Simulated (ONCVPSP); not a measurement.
## Transferability test, ONCV potential for mercury

- Element: mercury
- Generator: ONCVPSP 4.0.1
- Type: optimised norm-conserving Vanderbilt (ONCV)
- Functional: LDA (Perdew-Zunger)
- Relativity: fully relativistic
- Frozen core: [Kr] 4d10 4f14
- Valence charge: 20
- Reference configuration: 5s2 5p6 5d10 6s1.75 6p0.25
- Partial waves: 5s+6s: rc 1.45 bohr, ncon 5, nbas 9, qcut 7.4 1/bohr, 2 projectors; 5p+6p: rc 1.90 bohr, ncon 5, nbas 8, qcut 7.6 1/bohr, 3 projectors, debl 2.4 Ha; 5d: rc 2.05 bohr, ncon 3, nbas 7, qcut 6 1/bohr, 3 projectors, debl 1 Ha
- Local potential: polynomial inside 1.40 bohr (lpopt 5, dvloc0 0 Ha)
- Core correction: Teter function, fcfact 2.5, rcfact 1.25

Open shells are filled in proportion to 2j + 1.

Energies are relative to the spin-unpolarised reference configuration 5s2 5p6 5d10 6s1.75 6p0.25; without spin polarisation the order of configurations can differ from experiment. Not all tests gave a result: 1 of 4 tests not solved or not reliable.

```
valence configuration  charge  ΔE all-electron (eV)  error AE − PS (meV)
 5s2 5p6 5d10 6s2 6p0       0                -1.479                 +0.1
 5s2 5p6 5d10 6s1 6p0      +1                 9.579                 +0.2
 5s2 5p6 5d10 6s0 6p2       0                11.147                 -1.3
```

Levels in the configuration 5s2 5p6 5d10 6s0 6p2:

| level | all-electron (eV) | pseudo (eV) |
| --- | --- | --- |
| 5s j=1/2 | -122.249 | -122.304 |
| 5p j=3/2 | -65.802 | -65.826 |
| 5p j=1/2 | -84.283 | -84.322 |
| 5d j=5/2 | -13.143 | -13.150 |
| 5d j=3/2 | -15.039 | -15.049 |
| 6p j=3/2 | -2.792 | -2.791 |
| 6p j=1/2 | -3.810 | -3.810 |

Note: no bound ghost flagged; GHOST(+) flagged for s at 98.8 eV.

Timing: the ONCVPSP run behind this took 6.7 s (wall time) on one thread (processor not recorded).
